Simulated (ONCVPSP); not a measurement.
**Ra (Z = 88): ONCV pseudisation with PBEsol, non-relativistic reference atom.**

The input file (ONCVPSP 4.0.1):

```
# ATOM AND REFERENCE CONFIGURATION
# atsym  z   nc   nv     iexc    psfile
  Ra 88.00   13    4  -116133      upf
#
#   n    l    f
    1    0    2.00
    2    0    2.00
    2    1    6.00
    3    0    2.00
    3    1    6.00
    3    2   10.00
    4    0    2.00
    4    1    6.00
    4    2   10.00
    4    3   14.00
    5    0    2.00
    5    1    6.00
    5    2   10.00
    6    0    2.00
    6    1    6.00
    7    0    1.50
    7    1    0.50
#
# PSEUDOPOTENTIAL AND OPTIMIZATION
# lmax
    2
#
#   l,   rc,      ep,       ncon, nbas, qcut
    0    2.80    0.00    4    9    5.30
    1    3.75    0.00    3    6    4.20
    2    2.80    0.11    3    7    3.90
#
# LOCAL POTENTIAL
# lloc, lpopt,  rc(5),   dvloc0
    2    5    2.80    0.00
#
# VANDERBILT-KLEINMAN-BYLANDER PROJECTORs
# l, nproj, debl
    0    3    1.40
    1    2    3.80
    2    0    1.10
#
# MODEL CORE CHARGE
# icmod, fcfact, rcfact
    0    0.00    0.00
#
# LOG DERIVATIVE ANALYSIS
# epsh1, epsh2, depsh
   -3.00    5.00    0.02
#
# OUTPUT GRID
# rlmax, drl
    6.00    0.01
#
# TEST CONFIGURATIONS
# ncnf
    4
# nvcnf
#   n    l    f
    4
    6    0    2.00
    6    1    6.00
    7    0    2.00
    7    1    0.00
#
    4
    6    0    2.00
    6    1    6.00
    7    0    1.00
    7    1    0.00
#
    4
    6    0    2.00
    6    1    6.00
    7    0    0.00
    7    1    0.00
#
    4
    6    0    2.00
    6    1    6.00
    7    0    1.00
    7    1    1.00
#
```

Command:

```bash
oncvpspnr.x < Ra.dat > Ra.out
```

The program printed (shortened: citation, most of the input echo, consistency checks and plot data are left out):

```
ONCVPSP  (Optimized Norm-Conservinng Vanderbilt PSeudopotential)
scalar-relativistic version 4.0.1

#   n    l    f        energy (Ha)
    1    0    2.00    -3.3639320E+03
    2    0    2.00    -5.7726608E+02
    2    1    6.00    -5.5757367E+02
    3    0    2.00    -1.4268139E+02
    3    1    6.00    -1.3314408E+02
    3    2   10.00    -1.1531629E+02
    4    0    2.00    -3.4569815E+01
    4    1    6.00    -3.0252524E+01
    4    2   10.00    -2.2227226E+01
    4    3   14.00    -1.1189926E+01
    5    0    2.00    -7.1598957E+00
    5    1    6.00    -5.5654928E+00
    5    2   10.00    -2.8354567E+00
    6    0    2.00    -1.0650359E+00
    6    1    6.00    -6.4900042E-01
    7    0    1.50    -1.1909641E-01
    7    1    0.50    -5.6495136E-02

Reference configufation results
  iterations    27
  all-electron total energy (Ha)   -2.30931824D+04

Begin loop to  construct optimized pseudo wave functions
and semi-local pseudopoentials for all angular momenta

   Wellstate for l =  0  n =  8
     eigenvalue =   1.2809
     asymptotic potential =   1.7809
     half-point radius =  4.4020

Calculating optimized projector #   1

 for l=   0

    Fraction of norm inside rc  0.927600
    Optimizing pswf for qcut=   5.30 a_B^-1,  ecut=  14.05 Ha
    Residual kinetic energy error=  1.07D-08 Ha
 ERROR pspot:  first pseudo wave function has node,          program will stop
 ERROR pspot: try changing psp parameters for this l
```

oncvpspnr.x prints “scalar-relativistic version” in its banner although the run is non-relativistic.

The run stopped because the optimised pseudo-wave of the first projector has a node, so the radial equation cannot be inverted for a potential.

The run took about 0.29 s on one core of a shared server CPU.
